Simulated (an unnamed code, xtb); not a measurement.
Relative energy of two isomers of CH3BF2Se

We compare a, `C[Se]B(F)F`, a singlet, with b, `FB(F)C[SeH]`, a singlet. Both are isolated molecules in the gas phase, relaxed with PBE0-D4/def2-SVP; the shapes shown needn't be the lowest conformers.

a (Å):

```yaml
atoms:
  - { symbol: C, position_ang: [-0.9130, -0.1315, 0.9060] }
  - { symbol: B, position_ang: [1.1070, 0.1470, -1.1939] }
  - { symbol: F, position_ang: [1.6658, 0.2635, -2.3832] }
  - { symbol: F, position_ang: [1.8950, 0.1344, -0.1332] }
  - { symbol: Se, position_ang: [-0.8121, 0.0008, -1.0386] }
  - { symbol: H, position_ang: [-1.9764, -0.2234, 1.1594] }
  - { symbol: H, position_ang: [-0.5006, 0.7715, 1.3714] }
  - { symbol: H, position_ang: [-0.3734, -1.0194, 1.2562] }
```

b (Å):

```xyz
8

C    -0.2048    0.8588   -0.9469
B    -1.6570    1.2147   -0.5116
F    -2.1731    2.4146   -0.7058
F    -2.4270    0.3258    0.0960
Se    0.8571    1.1937    0.6835
H     0.1996    1.5553   -1.6932
H    -0.0457   -0.1745   -1.2795
H     0.2256    0.1152    1.4604
```

Energies in hartree; the thermal terms are from PBE0-D4/def2-SVP harmonic frequencies (ideal gas, rigid rotor, one conformer each, 298.15 K, 1 atm) and include the zero-point energy:

|  | a | b |
| --- | --- | --- |
| E, CCSD(T)/def2-SVP | −2663.533072 | −2663.517973 |
| E, MP2/def2-SVP | −2663.489347 | −2663.472814 |
| E, MP2/def2-TZVPP | −2664.323927 | −2664.305904 |
| zero-point energy | 0.047906 | 0.045597 |
| H(298 K) − E | 0.055228 | 0.052696 |
| G(298 K) − E | 0.016126 | 0.013928 |

Question: Correct the CCSD(T) difference for the basis set by the MP2 change, then work out ΔE, ΔE₀, ΔH and ΔG for a → b in kcal/mol (1 Eh = 627.51 kcal/mol) and the equilibrium ratio [b]/[a].

Answer: 1. Differences b − a: CCSD(T) +0.015099, MP2 in the small set +0.016533, MP2 in the large set +0.018023 Eh.
2. ΔE = +0.015099 + (+0.018023 − (+0.016533)) = +0.016589 Eh = +10.41 kcal/mol.
3. ΔE₀ = ΔE + ΔZPE = +0.016589 + (−0.002309) Eh = +8.96 kcal/mol.
4. ΔH = ΔE + (−0.002532) Eh = +8.82 kcal/mol.
5. ΔG = ΔE + (−0.002198) Eh = +9.03 kcal/mol, so ΔS = (ΔH − ΔG)/T = −2.9 J/(mol K).
6. kT = 0.9442 mEh, so K = [b]/[a] = exp(−ΔG/kT) = exp(−15.24) ≈ 2.4 × 10^−7.

Structure a is favoured at this temperature. An error of 1 kcal/mol in ΔG would change K by a factor of 5.4. Mirror images and further conformers aren't counted.

As drawn, b has 1 C–B, 1 Se–H in place of 1 B–Se, 1 C–H.

Other levels gave ΔE = +15.3 (GFN2-xTB); +18.9 (HF/STO-3G, GFN2-xTB geometries); +10.7 (r2SCAN-D4/def2-SVP, GFN2-xTB geometries); +10.3 (PBE0-D4/def2-SVP); +8.8 (HF/def2-SVP); +10.4 (MP2/def2-SVP); +9.5 (CCSD(T)/def2-SVP) kcal/mol. The correlated steps freeze 13 core orbitals; the filled d shell of Se is correlated, in a basis made for valence electrons. Programs: unnamed code, xtb 6.7.1.

Wall-clock times with 8 atoms in the input: unnamed code (12 runs), 0.18 to 72 s each. They ran on 2 threads of Arm Neoverse V2. The hosts were shared, and the unnamed code was a development build.
